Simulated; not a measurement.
The nuclear charge of the francium ion Fr2+ is varied continuously with 85 electrons held in [Hg] 6p5. Method: scalar-relativistic Kohn-Sham, PBE, spin-unpolarised, spherical densities, point nucleus; computed with a radial shooting solver on a logarithmic mesh with Libxc functionals. By the Hellmann-Feynman theorem dE/dZ = E(electron-nucleus)/Z, the electronic potential at the nucleus. The scalar-relativistic energy here is not variational (the density holds large components alone), so the two differ by a part that grows with Z.

Z	E (hartree)	E(electron-nucleus)/Z (hartree)	HOMO	e(HOMO) (eV)	<r> HOMO (bohr)
86	-23556.1656	-687.159	6p	-15.946	2.348
86.25	-23730.2885	-690.379	6p	-18.526	2.292
86.5	-23905.2407	-693.606	6p	-21.199	2.241
86.75	-24081.0244	-696.842	6p	-23.963	2.193
87	-24257.6419	-700.086	6p	-26.814	2.148
87.25	-24435.0954	-703.338	6p	-29.749	2.106
87.5	-24613.3874	-706.598	6p	-32.767	2.067
87.75	-24792.5203	-709.868	6p	-35.865	2.030
88	-24972.4965	-713.146	6p	-39.041	1.994

The central difference of E at Z = 87 is -708.142 hartree, to compare with the third column; the second derivative is -13.4 hartree.

Run times: 9 timed runs behind this took 0.17 s of wall time each, on one thread (processor not recorded).
